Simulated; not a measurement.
[closo-1-(NCS)B7H6]2- (CH6B7NS²⁻), 16 atoms. Hardware: 4 threads of Intel Xeon on a shared host.

Correlated methods freeze 14 core orbitals. A multiply charged anion in the gas phase is held together partly by the finite basis.

Q: How many basis functions does each of these runs have, and roughly what does it cost? PBE-D4/def2-SVPD, charge -2 singlet, energy, from earlier orbitals; BLYP-D4/def2-TZVPD, charge -2 singlet, energy, from earlier orbitals; BHLYP-D4/def2-TZVPD, charge -2 singlet, energy, from earlier orbitals; PBE0-D4/def2-SVPD, charge -2 singlet, energy, from earlier orbitals; r2SCAN-D4/def2-SVP, charge -2 triplet at the geometry of the charge -2 singlet, energy, from earlier orbitals; MP2/def2-SVPD, charge -2 singlet, energy, from earlier orbitals; PBE-D4/def2-SVP, charge -2 triplet at the geometry of the charge -2 singlet, energy, from earlier orbitals; PBE-D4/def2-TZVPD, charge -2 singlet, energy and forces, from earlier orbitals; PBE0-D4/def2-TZVPD, charge -2 singlet, energy, from earlier orbitals; RPA@PBE/def2-SVPD, charge -2 singlet, energy, from earlier orbitals; B3LYP-D4/def2-TZVPD, charge -2 singlet, energy, from earlier orbitals; PBE0-D4/def2-SVP, charge -2 triplet at the geometry of the charge -2 singlet, energy.

A: Other jobs shared the machine, so times can vary by a factor of up to 3. A dash marks memory too small to be measured apart from the calling script's.

```tsv
run	functions	fitting or Cholesky vectors	wall time	peak host memory (GiB)
PBE-D4/def2-SVPD, charge -2 singlet, energy, from earlier orbitals	255	2111	8 s	–
PBE0-D4/def2-SVPD, charge -2 singlet, energy, from earlier orbitals	255	2116	11 s	1
MP2/def2-SVPD, charge -2 singlet, energy, from earlier orbitals	255	2510	16 s	1.1
BLYP-D4/def2-TZVPD, charge -2 singlet, energy, from earlier orbitals	433	2107	18 s	0.81
RPA@PBE/def2-SVPD, charge -2 singlet, energy, from earlier orbitals	255	2510	20 s	1.1
PBE-D4/def2-TZVPD, charge -2 singlet, energy and forces, from earlier orbitals	433	2107	21 s	0.82
B3LYP-D4/def2-TZVPD, charge -2 singlet, energy, from earlier orbitals	433	2110	33 s	1.6
BHLYP-D4/def2-TZVPD, charge -2 singlet, energy, from earlier orbitals	433	2522	36 s	1.7
PBE0-D4/def2-TZVPD, charge -2 singlet, energy, from earlier orbitals	433	2129	36 s	1.6
PBE-D4/def2-SVP, charge -2 triplet at the geometry of the charge -2 singlet, energy, from earlier orbitals	174	1961	37 s	0.62
r2SCAN-D4/def2-SVP, charge -2 triplet at the geometry of the charge -2 singlet, energy, from earlier orbitals	174	1961	2.8 min	0.7
PBE0-D4/def2-SVP, charge -2 triplet at the geometry of the charge -2 singlet, energy	174	1760	3.9 min	1
```
